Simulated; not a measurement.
`FC1([SiH3])COC1` + `BBN` → `BB(N)[SiH3]` + `FC1COC1`  (formal exchange of groups at the Si–C bond)

Program: an electronic-structure code. Geometries: PBE0-D4/def2-TZVP. ΔE: electronic, gas phase. CCSD(T)/CBS adds triple-zeta CCSD(T) − MP2 to the extrapolated MP2 energy (def2 sets, frozen cores). Functionals use def2-TZVPP. B3LYP here is the variant with VWN-RPA as its local correlation; programs differ in this. One conformer a species, not always the lowest.

CCSD(T)/CBS gives -0.11 eV.

Problem. Another level gave -0.08 eV. Which?
A. B3LYP-D4/def2-TZVPP
B. ωB97M-V/def2-TZVPP
C. r2SCAN-D4/def2-TZVPP
D. PBE-D4/def2-TZVPP

Solution. B. ωB97M-V -0.08, B3LYP-D4 -0.13, r2SCAN-D4 -0.18, PBE-D4 -0.24 eV.

Largest T1 diagnostic among the species: 0.014.

CCSD(T)/CBS has its own doubt, a few kJ/mol and more with outer-core shells, so smaller differences from it don't rank the levels.

Wall times of runs on species here: PBE0-D4/def2-TZVP vibrational analysis (2 runs), 49 to 98 s each. They ran on 2 threads of Arm Neoverse V1 or Intel Xeon Platinum 8581C. Shared hosts; development build.
